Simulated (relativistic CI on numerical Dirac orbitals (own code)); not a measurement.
## Cm⁵⁺ (5f5) in a crystal field

Calculated by Dirac-Coulomb-Breit CI, orbitals from a KLI potential per configuration, a model potential for QED, valence Slater integrals scaled by 0.85, one configuration in a parametric crystal field (own radial code).

Field parameters in Wybourne normalisation; cubic f-shell fields have B⁴₄ = √(5/14) B⁴₀ and B⁶₄ = −√(7/2) B⁶₀. The field is a parameter set, without covalency.

S and J are read from ⟨S²⟩ = S(S + 1) and ⟨J²⟩ = J(J + 1) of each level; they are not fictitious spins.

Oh, B40 = 10850, B60 = 890 cm⁻¹, the lowest 10 levels:

```tsv
E (cm⁻¹)	Degeneracy	Irrep	S	J
0.0	4	Γ8	2.12	2.58
211	2	Γ7	2.23	2.55
4252	2	Γ6	2.31	3.51
5247	4	Γ8	2.30	3.52
5993	2	Γ7	2.33	3.52
8563	2	Γ6	2.34	4.13
8597	4	Γ8	2.26	3.87
9638	4	Γ8	2.21	3.58
9892	2	Γ7	2.08	3.41
10269	4	Γ8	2.30	4.28
```

D3d, B20 = 8610, B40 = 1550, B43 = -1970, B60 = 1270, B63 = 2810, B66 = 650 cm⁻¹, the lowest 10 levels:

```json
{"E (cm⁻¹)": "0.0", "Degeneracy": "2", "Irrep": "Γ4", "S": "2.14", "J": "2.50"}
{"E (cm⁻¹)": "1098", "Degeneracy": "2", "Irrep": "Γ5+Γ6", "S": "2.17", "J": "2.55"}
{"E (cm⁻¹)": "3292", "Degeneracy": "2", "Irrep": "Γ4", "S": "2.20", "J": "2.65"}
{"E (cm⁻¹)": "5134", "Degeneracy": "2", "Irrep": "Γ4", "S": "2.32", "J": "3.46"}
{"E (cm⁻¹)": "5792", "Degeneracy": "2", "Irrep": "Γ5+Γ6", "S": "2.29", "J": "3.46"}
{"E (cm⁻¹)": "6634", "Degeneracy": "2", "Irrep": "Γ4", "S": "2.27", "J": "3.47"}
{"E (cm⁻¹)": "7951", "Degeneracy": "2", "Irrep": "Γ4", "S": "2.34", "J": "3.66"}
{"E (cm⁻¹)": "9269", "Degeneracy": "2", "Irrep": "Γ4", "S": "2.30", "J": "4.02"}
{"E (cm⁻¹)": "9809", "Degeneracy": "2", "Irrep": "Γ5+Γ6", "S": "2.34", "J": "4.33"}
{"E (cm⁻¹)": "10524", "Degeneracy": "2", "Irrep": "Γ4", "S": "2.33", "J": "4.40"}
```

Principal g values of the ground doublet: 0.49, 1.21, 1.21.

The next free-ion level lies 4992 cm⁻¹ above the lowest; the field splits the ground level into components whose J stays near 5/2 as long as their spread is small against that gap.

Levels of this model without a field, named by their leading LS term: 6H°_5/2 0, 6H°_7/2 4992, 6H°_9/2 9308, 6F°_5/2 9736, 6F°_3/2 10044, 6F°_1/2 10692, 6H°_11/2 12814, 6F°_7/2 14168 cm⁻¹.
